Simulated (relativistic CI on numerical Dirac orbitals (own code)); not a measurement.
Forbidden lines of Bh LVI

Method of calculation: Dirac-Coulomb-Breit CI, orbitals from a KLI potential per configuration, model QED (radiative potential, 1s self-energy scaled to tabulated hydrogen-like ionisation energies), unscaled Slater integrals (own radial code, finite nucleus).

CI space (outside the closed core [Ar] 3d10 4p6 4d10): 4s²4f⁶, 4s²4f⁵5s, 4s²4f⁵5p, 4s4f⁷, 4s²4f⁵6s. Levels of other configurations are missing.

| λ vac (Å) | Lower | Upper | Type | A (s⁻¹) | log gf |
| --- | --- | --- | --- | --- | --- |
| 341.10 | 4s²4f⁶ ⁵D2 [4] | 4s²4f⁶ ⁵G2 [22] | M1 | 2.04e+05 | -4.75 |
| 349.73 | 4s²4f⁶ ³G4 [6] | 4s²4f⁶ ³H4 [32] | M1 | 4.66e+04 | -5.11 |
| 353.76 | 4s²4f⁶ ³F3 [5] | 4s²4f⁶ ⁵G3 [27] | M1 | 9.01e+04 | -4.93 |
| 354.27 | 4s²4f⁶ ³H5 [7] | 4s²4f⁶ ³H4 [32] | M1 | 2.54e+05 | -4.37 |
| 365.41 | 4s²4f⁶ ³F3 [5] | 4s²4f⁶ ³G4 [25] | M1 | 8.73e+04 | -4.80 |
| 368.53 | 4s²4f⁶ ⁵D2 [4] | 4s²4f⁶ ⁵D2 [18] | M1 | 1.11e+05 | -4.95 |
| 373.70 | 4s²4f⁶ ³H6 [3] | 4s²4f⁶ ³I5 [17] | M1 | 2.39e+05 | -4.26 |
| 374.34 | 4s²4f⁶ ³H5 [7] | 4s²4f⁶ ⁵I6 [31] | M1 | 1.31e+05 | -4.45 |
| 380.49 | 4s²4f⁶ ³F3 [5] | 4s²4f⁶ ⁵G2 [22] | M1 | 2.87e+05 | -4.51 |
| 382.02 | 4s²4f⁶ ⁵D1 [2] | 4s²4f⁶ ⁵D2 [9] | M1 | 6.62e+05 | -4.14 |
| 384.64 | 4s²4f⁶ ³G4 [6] | 4s²4f⁶ ⁵G3 [27] | M1 | 3.51e+05 | -4.26 |
| 387.58 | 4s²4f⁶ ³H5 [7] | 4s²4f⁶ ³I6 [28] | M1 | 1.11e+05 | -4.49 |
| 388.43 | 4s²4f⁶ ³G4 [6] | 4s²4f⁶ ³H5 [26] | M1 | 1.77e+05 | -4.36 |
| 392.31 | 4s²4f⁶ ³F3 [5] | 4s²4f⁶ ³F3 [20] | M1 | 1.09e+05 | -4.75 |
| 396.12 | 4s²4f⁶ ³H6 [3] | 4s²4f⁶ ⁷F5 [15] | M1 | 4.13e+04 | -4.97 |
| 399.08 | 4s²4f⁶ ⁵D1 [2] | 4s²4f⁶ ⁷F0 [8] | M1 | 1.02e+06 | -4.61 |
| 411.57 | 4s²4f⁶ ³H6 [3] | 4s²4f⁶ ³K7 [12] | M1 | 2.68e+05 | -3.99 |
| 414.94 | 4s²4f⁶ ³F3 [5] | 4s²4f⁶ ⁵D2 [18] | M1 | 8.62e+04 | -4.95 |
| 415.05 | 4s²4f⁶ ⁵D2 [4] | 4s²4f⁶ ⁷F1 [13] | M1 | 4.48e+05 | -4.46 |
| 426.50 | 4s²4f⁶ ³G4 [6] | 4s²4f⁶ ⁵H4 [21] | M1 | 6.66e+04 | -4.79 |
| 451.00 | 4s²4f⁶ ³P0 [1] | 4s²4f⁶ ⁵D1 [2] | M1 | 3.98e+05 | -4.44 |
| 455.75 | 4s²4f⁶ ⁵D2 [4] | 4s²4f⁶ ⁷F3 [11] | M1 | 2.43e+05 | -4.28 |
| 467.14 | 4s²4f⁶ ³H6 [3] | 4s²4f⁶ ⁵G6 [10] | M1 | 3.63e+05 | -3.81 |
| 470.18 | 4s²4f⁶ ³F3 [5] | 4s²4f⁶ ⁷F4 [14] | M1 | 1.24e+05 | -4.43 |
| 481.27 | 4s²4f⁶ ³H5 [7] | 4s²4f⁶ ³I5 [17] | M1 | 8.35e+04 | -4.50 |
| 509.41 | 4s²4f⁶ ³G4 [6] | 4s²4f⁶ ⁷F5 [15] | M1 | 5.83e+04 | -4.60 |
| 519.12 | 4s²4f⁶ ³H5 [7] | 4s²4f⁶ ⁷F5 [15] | M1 | 1.82e+05 | -4.09 |
| 526.36 | 4s²4f⁶ ³G4 [6] | 4s²4f⁶ ⁷F4 [14] | M1 | 1.49e+05 | -4.25 |
| 528.92 | 4s²4f⁶ ³F3 [5] | 4s²4f⁶ ⁷F3 [11] | M1 | 1.11e+05 | -4.49 |
| 550.89 | 4s²4f⁶ ⁵D2 [4] | 4s²4f⁶ ⁵D2 [9] | M1 | 5.36e+04 | -4.91 |

Terms are leading LS components. Brackets give the number of a level in order of energy, since labels repeat. The list gives strong lines, with weight on those to low levels, among the lowest 200 of 2909 levels, so that lines to higher ones, which can be the strongest, are missing. Levels whose partners in the same complex of configurations lie outside the list can be far off, and so can their lines. Rates are taken at the computed energies, electric ones in the length gauge.

At this charge energies of transitions that change n are usually good to better than 1 %, and those within a shell (Δn = 0) to a few per cent.

LS names give the leading component of a level, which can be under half, so a name can repeat, a term be missing and a line seem to break the LS rules.

Run time: the run behind this took 1.8 s (wall time) on one thread (processor not recorded).
